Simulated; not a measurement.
Geometry optimisation, RKS B3LYP/def2-SVP.

Input file:

```yaml
crystal:
  periodic: [false, false, false]
  atoms:
    - { symbol: C, position_ang: [-0.5316, -2.7008, -0.1907] }
    - { symbol: C, position_ang: [-0.0775, -1.4486, -0.0067] }
    - { symbol: O, position_ang: [-0.9302, -0.3226, -0.1236] }
    - { symbol: B, position_ang: [-0.3427, 1.0841, 0.0903] }
    - { symbol: C, position_ang: [1.1041, 1.3897, 0.432] }
    - { symbol: S, position_ang: [-1.6433, 2.5067, -0.0827] }
    - { symbol: H, position_ang: [-1.6013, -2.7784, -0.4393] }
    - { symbol: H, position_ang: [0.0913, -3.5132, -0.1303] }
    - { symbol: H, position_ang: [0.9822, -1.3308, 0.276] }
    - { symbol: H, position_ang: [1.7635, 1.0256, -0.3377] }
    - { symbol: H, position_ang: [1.2323, 2.4929, 0.5761] }
    - { symbol: H, position_ang: [1.3925, 0.9118, 1.4227] }
    - { symbol: H, position_ang: [-1.4188, 2.6489, -1.4713] }
basis:
  gaussian: { orbitals: def2-SVP }
hamiltonian:
  xc: b3lyp
relax:
  f_tol: 0.02
  max_steps: 40
scf:
  lower_state_search: "off"
output:
  orbitals: {}
```

Run as:

```bash
$ dft run input.yaml --threads 2 --pin off --max-ram 3072MiB --backend cpu --events-out ev --progress --plain --runs-dir out
```

**Question.** Where does it end, and by what steps?

**Answer.** It converged. The force dipped under the threshold on the way, but the program's further checks kept it going. After 18 steps the energy has fallen by 1.346 eV; H13 moved furthest, 1.34 Å.

```tsv
step	energy less start (eV)	largest force component (eV/Å)	accepted
0	0.0000	3.477	yes
1	-0.6450	1.979	yes
2	-0.7588	0.961	yes
3	-0.8317	0.345	yes
4	-0.8786	1.035	yes
5	-0.9654	1.379	yes
6	-1.1003	1.136	yes
7	-1.2193	1.080	yes
8	-1.3232	0.343	yes
9	-1.2625	0.595	no
10	-1.3396	0.114	yes
11	-1.2993	0.547	no
12	-1.3443	0.072	yes
13	-1.3451	0.059	yes
14	-1.3455	0.022	yes
15	-1.3457	0.018	yes
16	-1.3458	0.020	yes
17	-1.3459	0.022	yes
18	-1.3459	0.012	yes
```

```xyz
13
Properties=species:S:1:pos:R:3
C -0.634 -2.501 -0.289
C -0.065 -1.321 -0.040
O -0.705 -0.144 -0.301
B -0.203 1.111 -0.075
C 1.225 1.393 0.535
S -1.273 2.514 -0.520
H -1.639 -2.566 -0.713
H -0.093 -3.422 -0.068
H 0.941 -1.232 0.385
H 2.017 0.957 -0.099
H 1.437 2.466 0.644
H 1.327 0.928 1.532
H -2.316 1.782 -0.975
```

Whether the end is a true minimum wasn't checked by a vibrational analysis.

The run took 96 s on 2 threads of Arm Neoverse N1 (shared host), peak memory 0.26 GiB.
